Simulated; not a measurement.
Species: Au3+. Configuration: [Xe] 4f14 5d6 6d2 (not the ground configuration).

All-electron calculation, scalar-relativistic Kohn-Sham, PW91, spin-polarised, spherical densities, point nucleus; open shells are filled with parallel spins first (spin-orbit coupling, left out, can overturn this in heavy ions). Program: a radial shooting solver on a logarithmic mesh with Libxc functionals.

Energy parts (eV):
part                       energy
total                  -517265.26
kinetic                 578935.51
electron-nucleus      -1283323.38
Hartree                 196979.40
exchange-correlation     -9856.79

Orbitals (lengths in bohr, moments of r in powers of bohr):
orbital  occ.  eigenvalue (eV)       <r^4>
1s down     1        -80848.49   4.241e-07
1s up       1        -80848.48   4.241e-07
2s up       1        -14308.96  0.00006218
2s down     1        -14308.57  0.00006218
2p up       3        -12375.83  0.00005051
2p down     3        -12375.51  0.00005050
3s up       1        -3417.895    0.002249
3s down     1        -3417.742    0.002249
3p up       3        -2857.335    0.002474
3p down     3        -2857.166    0.002473
3d up       5        -2259.110    0.001901
3d down     5        -2258.825    0.001901
4s up       1        -783.4970     0.05042
4s down     1        -783.1125     0.05041
4p up       3        -599.6947     0.06751
4p down     3        -599.3324     0.06743
4d up       5        -379.2245     0.09354
4d down     5        -378.8012     0.09312
5s up       1        -161.5733       1.289
5s down     1        -158.9683       1.265
4f up       7        -134.4587      0.1843
4f down     7        -133.8590      0.1792
5p up       3        -112.1395       2.255
5p down     3        -108.9785       2.225
5d up       5         -55.0942       6.893
5d down     1         -51.5633       7.185
6s up       0         -42.3289       36.21
6s down     0         -39.9446       37.20
6p up       0         -30.8785       76.53
6p down     0         -28.8542       72.39
6d up       2         -18.5448       265.8

The highest occupied level is 6d up at -18.545 eV. The configuration is held as typed, so some empty levels lie below it. Summed over all electrons, <r^2> = 58.17 bohr^2, which gives a Langevin (diamagnetic) susceptibility term of -46.1 x 10^-6 cm^3/mol. Spin moment in Bohr magnetons: 6.

Timing: the calculation behind this took 0.3 s (wall time) on one thread (processor not recorded).
